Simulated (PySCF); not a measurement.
Consider 2-fluorotoluene, `Cc1ccccc1F` (C7H7F). Numbering: `[CH3:1][c:2]1[cH:3][cH:4][cH:5][cH:6][c:7]1[F:8]` These are map numbers, not IUPAC locants.

Computed at ωB97X-D3(BJ)/def2-TZVP // PBE0-D3(BJ)/def2-SVP with PySCF (density fitting, grid level 2). Thermal corrections: PBE0-D3(BJ)/def2-SVP frequencies, unscaled, ideal gas at 298.15 K and 1 bar, quasi-RRHO entropy.

Task: Rank these of its sites by proton affinity, highest first.
A. C2 (aromatic carbon)
B. C4 (aromatic carbon)
C. C6 (aromatic carbon)

Result: B (794 kJ/mol), C (780 kJ/mol), A (765 kJ/mol).

Not ranked, since the method can't order them against a listed neighbour: C5 (779 kJ/mol), C3 (771 kJ/mol).

Task: For C6 (aromatic carbon), what are ΔE (electronic) and ΔG(298 K) of removing the proton again?

Result: ΔE = 803 and ΔG = 752 kJ/mol, beside ΔH = 780 kJ/mol. The protonated species is `CC1=CC=CCC1=[F+]`.

Task: Of those listed, which site of protonation is favoured in THF (IEF-PCM), and by how much?

Result: C4 (aromatic carbon), by 10 kJ/mol over C6 (aromatic carbon); the gas phase favours the same one.

Caveats: the order of C6 and C5, of C5 and C3, of C3 and C2 is undecided: the gaps lie inside the method's error (some 10 kJ/mol, one structure a species).

Cost: the PySCF run behind this (15 atoms in its input) took 74 min of wall time on one thread of Arm Neoverse V1, with a peak memory of 1.6 GiB. The host was shared with other jobs.
